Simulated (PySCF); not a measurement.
## Two-component Hartree-Fock for Po³⁹⁺ (polonium, charge +39)

Start: [Kr] 4d9; 4d3/2 filled at m_j = -3/2, -1/2, +1/2, +3/2; 4d5/2 filled at m_j = -3/2, -1/2, +1/2, +3/2, +5/2. Calculated with PySCF 2.14 in an uncontracted even-tempered set (16 s from 4.6 bohr⁻², ratio 2.8; 14 p from 5.9 bohr⁻², ratio 2.8; 9 d from 5.9 bohr⁻², ratio 2.8; 3 f from 27 bohr⁻², ratio 3): generalised Hartree-Fock with the X2C-1e Hamiltonian and a Gaussian nucleus; one run each with spin-orbit coupling (SO) switched off, then screened by Boettger's factors.

```
spinor shell  electrons  ε, spin-free (eV)  ε, screened SO (eV)  weight of nominal j (screened SO)  rms radius, screened SO (bohr)
       1s1/2          2           -95300.3             -95255.6                              1.000                          0.0175
       2s1/2          2           -18728.2             -18714.0                              1.000                          0.0707
       2p1/2          2           -16244.2             -18028.6                              1.000                          0.0596
       2p3/2          4           -16244.2             -15567.5                              1.000                          0.0682
       3s1/2          2            -5860.4              -5855.7                              1.000                           0.179
       3p1/2          2            -5140.0              -5549.6                              1.000                           0.171
       3d3/2          4            -4420.2              -4491.0                              1.000                           0.163
       3d5/2          6            -4420.2              -4369.8                              1.000                           0.168
       4s1/2          2            -2491.6              -2490.0                              1.000                           0.371
       4p1/2          2            -2225.8              -2353.2                              1.000                           0.371
       4p3/2          4            -2225.8              -2175.1                              1.000                           0.403
       4d3/2          4            -1941.2              -1962.2                              0.997                           0.389
       4d5/2          5            -1941.2              -1926.2                              0.998                           0.397
```

(1) Where does 3p3/2 lie, and what is the 3p spin-orbit splitting (screened SO)?

```json
{"quantity": "E (hartree)", "spin-free": "-21269.95429", "screened SO": "-21315.26269"}
{"quantity": "M_J", "spin-free": "5/2", "screened SO": "5/2"}
{"quantity": "⟨J²⟩", "spin-free": "8.750", "screened SO": "8.750"}
{"quantity": "⟨L²⟩", "spin-free": "6.000", "screened SO": "6.150"}
{"quantity": "⟨S²⟩", "spin-free": "0.750", "screened SO": "0.900"}
```

Each row is a mean over spinors that exchange with the open shell spreads.

Breit and QED terms are absent; they matter most for the inner s and p1/2 levels.

Densities and radii are taken from the X2C orbitals without a picture-change correction, which distorts them close to the nucleus.

Without spin-orbit coupling the j labels of p, d and f shells carry no meaning; the spin-free column gives the mean over the occupied spinors of each nl shell.

## Answers

(1) At -4980.7 eV, 568.94 eV above 3p1/2.

The PySCF run behind this took 7.6 s of wall time on one thread of Arm Neoverse V1. The host was shared, so the time is rough. Work shared with other runs, such as the integrals, isn't counted.
